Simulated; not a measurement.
C3H7BSi. The species carries charge 0 and has multiplicity 1. The bonds changed during the relaxation, so this is another structure than the one it started from.

```xyz
12

B     0.8207   -0.2590   -0.9683
C     0.6549    1.3373   -1.4952
C    -0.1102    1.0645   -0.3524
C    -0.3775    0.1412    0.4340
Si   -1.0575   -0.8599    1.8062
H     1.8769   -0.4723   -0.4507
H     0.2563   -1.0435   -1.6719
H     0.1127    1.4845   -2.4236
H     1.5190    1.9805   -1.3637
H     0.0692   -1.3375    2.6417
H    -1.9771   -0.0231    2.6150
H    -1.7876   -2.0128    1.2290
```

Task: List the harmonic frequencies (cm⁻¹, unscaled) at PBE0-D4/def2-TZVP. (An estimate is asked.)

Result: The calculation gave: 81, 135, 138, 224, 380, 545, 599, 677, 685, 703, 842, 852, 901, 923, 939, 942, 947, 1004, 1047, 1184, 1212, 1455, 2094, 2243, 2253, 2255, 2560, 2665, 3144, 3222.

Task: Is this a minimum?

Result: Yes, all 30 modes are real.

Task: Give the ideal-gas thermochemistry at 298.15 K and 1 bar (rigid rotor, harmonic oscillator; point group Cs, symmetry number 1).

Result: Zero-point energy 220.4 kJ/mol; H(298) − E = 241.2 kJ/mol; entropy 339.0 J/(mol·K), of which translation 163.8, rotation 109.4, vibration 65.9; G(298) − E = 140.1 kJ/mol. Modes under 100 cm⁻¹ are hindered rotations or soft bends, so the harmonic entropy is rough.

Wall times of runs on this molecule (12 atoms): PBE0-D4/def2-TZVP relaxation, 44 s; PBE0-D4/def2-TZVP vibrational analysis, 3.1 min. They ran on 4 threads of Arm Neoverse V1. The hosts were shared, and the program was a development build.
